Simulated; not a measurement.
`[AlH2][SiH2][SiH2][GaH2]` + `CCNC` → `CC[N](C)[AlH2]` + `[SiH3][SiH2][GaH2]` at 500 K and 1 bar (cleavage of the Al–Si bond).

Isolated molecules relaxed with PBE0-D4/def2-TZVP; ΔE leaves out vibrations. CCSD(T)/CBS adds triple-zeta CCSD(T) − MP2 to the extrapolated MP2 energy (def2 sets, frozen cores). For Ga outer-core shells are correlated without core-valence functions, which leaves a few kJ/mol of doubt a bond. Scalar relativity is left out up to krypton. Each species was taken in one conformer, which may not be the lowest.

| species | CCSD(T)/CBS energy (Eh) | H − E (kJ/mol) | S (J/(mol·K)) |
| --- | --- | --- | --- |
| `[AlH2][SiH2][SiH2][GaH2]` | -2748.88302 | 224.0 | 525.8 |
| `CCNC` | -174.26710 | 357.3 | 359.1 |
| `CC[N](C)[AlH2]` | -416.90182 | 379.3 | 423.3 |
| `[SiH3][SiH2][GaH2]` | -2506.27760 | 193.7 | 437.7 |

H − E and S are ideal-gas, rigid-rotor, harmonic terms from PBE0-D4/def2-TZVP, for one conformer and one mirror image of each species. 1 Eh = 2625.50 kJ/mol, R = 8.31446 J/(mol·K).

Problem. By hand: ΔE, ΔH, ΔS and ΔG.

Solution. ΔE = (-416.90182) + (-2506.27760) − (-2748.88302) − (-174.26710) = -0.02930 Eh = -76.9 kJ/mol. Δ(H − E) = 379.3 + 193.7 − 224.0 − 357.3 = -8.3, so ΔH = -85.2 kJ/mol. ΔS = 423.3 + 437.7 − 525.8 − 359.1 = -23.9 J/(mol·K). ΔG = -85.2 − 500 × (-23.9)/1000 = -73.2 kJ/mol.

Problem. By hand: the equilibrium constant, and the temperature at which ΔG would vanish if ΔH and ΔS stayed fixed.

Solution. log₁₀ K = −ΔG/(RT ln 10) = 7.6. ΔG = 0 at ΔH/ΔS = 3565 K, far beyond where these terms or the molecules hold.

ΔH outweighs TΔS. A doubt of 5 kJ/mol in ΔE shifts log₁₀ K by 0.5 here. Other conformers and mirror images would add mixing entropy, several J/(mol·K) or more a flexible species. Modes under 60 cm⁻¹, often nearly free rotors, make the harmonic entropy too high. These are equilibria of isolated gas molecules and say nothing of rates. Largest T1 diagnostic: 0.014 (customary marks: 0.02 for closed shells, 0.045 for open ones).

Wall-clock times of runs on species here (10 to 15 atoms): PBE0-D4/def2-TZVP relaxation (4 runs), 15 s to 3.2 min each; PBE0-D4/def2-TZVP vibrational analysis (4 runs), 2 to 3.9 min each. They ran on 2 to 4 threads of Arm Neoverse V1 or Arm Neoverse V2 (where recorded). Some hosts were shared with other jobs. The program was a development build.
